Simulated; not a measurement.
All-electron atom: Rf5+ in [Rn] 5f11 7p2 (not the ground configuration).

Calculated with a radial shooting solver on a logarithmic mesh with Libxc functionals: scalar-relativistic Kohn-Sham, PBE, spin-polarised, spherical densities, finite nucleus; open shells are filled with parallel spins first (spin-orbit coupling, left out, can overturn this in heavy ions); Fermi nuclear charge, rms radius 5.95 fm (estimated from 0.836 A^(1/3) + 0.57 fm).

Energy parts (hartree):
total: -38452.3185
kinetic: 48095.4487
electron-nucleus: -99686.1381
Hartree: 13727.5545
exchange-correlation: -589.1836

Orbitals (lengths in bohr, moments of r in powers of bohr; r(90%) holds 90 % of the orbital's charge):
orbital,occ.,eigenvalue (hartree),r(90%)
1s up,1,-5796.417,0.0211
1s down,1,-5796.416,0.0211
2s up,1,-1141.566,0.0742
2s down,1,-1141.565,0.0742
2p up,3,-900.2293,0.0752
2p down,3,-900.2275,0.0752
3s up,1,-301.4925,0.180
3s down,1,-301.4698,0.180
3p up,3,-236.2711,0.194
3p down,3,-236.2465,0.194
3d up,5,-190.1865,0.184
3d down,5,-190.1666,0.183
4s up,1,-84.43088,0.374
4s down,1,-84.41596,0.374
4p up,3,-63.23931,0.414
4p down,3,-63.22694,0.414
4d up,5,-45.67351,0.437
4d down,5,-45.65947,0.437
4f up,7,-28.38686,0.435
4f down,7,-28.36486,0.435
5s up,1,-22.36129,0.738
5s down,1,-22.29708,0.737
5p up,3,-15.46347,0.847
5p down,3,-15.38448,0.846
5d up,5,-9.28756,0.984
5d down,5,-9.20048,0.984
6s up,1,-5.59506,1.54
6s down,1,-5.52455,1.54
6p up,3,-3.77397,1.88
6p down,3,-3.72082,1.88
5f up,7,-3.56309,1.32
5f down,4,-3.47764,1.33
7p up,2,-1.53532,3.84
7p down,0,-1.44731,3.80

The highest occupied level is 7p up at -41.778 eV. The spin density at the nucleus is -21.01 e/bohr^3 (1s -2.45, 2s -3.21, 3s -27.90, 4s 27.21, 5s -77.56, 6s 62.91). Spin moment in Bohr magnetons: 5.

The run behind this took 0.37 s (wall time) on one thread (processor not recorded).
